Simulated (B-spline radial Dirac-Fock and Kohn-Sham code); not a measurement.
The computed values come from a radial atomic solver: ΔSCF Dirac-Fock with Breit, self-energy and vacuum polarisation, finite nucleus, configuration average. Electron correlation is not included.

Q: Identify the element and charge state from the binding energies below (tabulated ground configuration; the least bound level is included).

```
level  binding energy (eV)
   1s             161378.9
   2s              35512.8
2p1/2              34522.2
   3s              12518.6
3p1/2              12079.1
   4s               6029.7
   4p               5417.4
```

A: Rf⁶⁹⁺: Z = 104 with 35 electrons, [Ar] 3d10 4s2 4p5. The hydrogen-like estimate √(E/Ry) = 108.9 for the K level lies 4.9 above Z (screening lowers it, relativity raises it); the outermost level, at 5417.4 eV, fixes the charge.

Q: Identify the element and charge state from the binding energies below (tabulated ground configuration; the least bound level is included).

```
level  binding energy (eV)
   1s             102236.6
3p1/2               5404.0
3d3/2               4214.5
   4s               2163.0
4p1/2               2015.3
4d5/2               1559.4
   4f               1256.2
```

A: Fr³²⁺: Z = 87 with 55 electrons, [Kr] 4d10 4f9. The hydrogen-like estimate √(E/Ry) = 86.7 for the K level lies 0.3 below Z (screening lowers it, relativity raises it); the outermost level, at 1256.2 eV, fixes the charge.
